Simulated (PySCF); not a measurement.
Al, charge -1, triplet (in this run its highest filled SCF level lies above zero, so its values depend strongly on the basis, on diffuse functions most of all); HF/def2-SVP (PySCF).

Starting point, a job that works:

PySCF was given this input:
```python
from pyscf import gto, scf

mol = gto.M(
    atom='''
Al    0.000000    0.000000    0.000000
''',
    basis='def2-svp',
    charge=-1,
    spin=2,
    verbose=4,
)

mf = scf.UHF(mol)
mf.kernel()
mf.analyze()
```

It converges to -241.77231 Eh.

Edit:
```diff
     charge=-1,
-    spin=2,
 )
```

Task: Predict the outcome of the edited job.

Result: spin was left out for an open shell. The run ends without an error, but with the wrong result: -241.72355 Eh against -241.77231 Eh for the correct input (30.60 kcal/mol). Signs: electrons (alpha, beta) 7, 7 in place of 8, 6; <S^2> 0.00 in place of 2.01.

Edit:
```diff
 mf = scf.UHF(mol)
-mf.kernel()
-mf.analyze()
+mf.kernel
+print('E =', mf.e_tot)
```

Task: Predict the outcome of the edited job.

Result: mf.kernel was named but not called. No SCF is run; the script ends without an error and prints an energy of 0.

Edit:
```diff
-mf = scf.UHF(mol)
+mf = scf.RHF(mol)
 mf.kernel()
```

Task: What does the program do after this edit?

Result: A restricted method was typed for an open shell. The run ends without an error, but with the result of another method (restricted open-shell): -241.77031 Eh against -241.77231 Eh for the correct input (1.26 kcal/mol). Signs: <S^2> 2.00 in place of 2.01.

Edit:
```diff
     basis='def2-svp',
-    charge=-1,
+    charge=0,
     spin=2,
```

Task: What happens when this is run?

Result: The charge was typed as 0. The program stops before any SCF cycle: `RuntimeError: Electron number 13 and spin 2 are not consistent`.
